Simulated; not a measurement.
Basis-set extrapolation for `BCCO` (PBE0-D4/def2-TZVP geometry, frozen core, the Gaussian-basis code of the program). Multiplicity 1, RHF reference.

```csv
,def2-TZVPP,def2-QZVPP
HF,-179.401345,-179.410147
MP2 correlation,-0.691897,-0.740109
CCSD(T) correlation,-0.758597,not run
```

Energies in hartree. Use E(X) = E(∞) + A·exp(−7.88·√X) for Hartree–Fock and E(X) = E(∞) + B·X^(−2.97) for correlation, with X = 3 and 4, and add CCSD(T) minus MP2 of the smaller set to the MP2 limit.

Task: What is the CCSD(T) energy at the basis-set limit?

Result: HF limit: -179.410147 + (-0.008802) × 0.13774 = -179.41136. MP2 limit: -0.740109 + (-0.048212) × 0.74074 = -0.77582. Higher-order term: -0.758597 − (-0.691897) = -0.06670. Total: -180.25388 hartree, 58.9 kcal/mol below CCSD(T)/def2-TZVPP.

Wall times of runs on this molecule (11 atoms): PBE0-D4/def2-TZVPP single point, 1.6 s; PBE0-D4/def2-TZVP vibrational analysis, 74 s. They ran on 2 threads of Intel Xeon 6975P-C. The hosts were shared with other jobs. The program was a development build.
